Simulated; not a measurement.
Species: Li I. Configuration: [He] 2s(up 0.75, down 0.25) (fractional occupations, a model configuration).

Method: non-relativistic Kohn-Sham, PBE, spin-polarised, spherical densities, point nucleus; computed with a radial shooting solver on a logarithmic mesh with Libxc functionals.

Energy parts (eV):
total: -202.831
kinetic: 201.504
electron-nucleus: -465.460
Hartree: 109.845
exchange-correlation: -48.720

Orbitals (lengths in bohr, moments of r in powers of bohr; <r^-3> diverges for s and p1/2; r(max) is where P^2 peaks):
orbital  occ.  eigenvalue (eV)   <r^2>  <r^-3>  r(max)   <r^4>
1s up       1         -51.8445  0.4656       -  0.3610  0.6024
1s down     1         -51.7405  0.4661       -  0.3612  0.6043
2s up    0.75          -3.0952   17.69       -   3.125   573.5
2s down  0.25          -2.5392   18.49       -   3.082   654.9

The highest occupied level is 2s down at -2.539 eV. Spin moment in Bohr magnetons: 0.5. Summed over all electrons, <r^2> = 18.83 bohr^2, which gives a Langevin (diamagnetic) susceptibility term of -14.9 x 10^-6 cm^3/mol. The electron density at the nucleus is 14 e/bohr^3.

The calculation behind this took 0.09 s of wall time on one thread (processor not recorded).
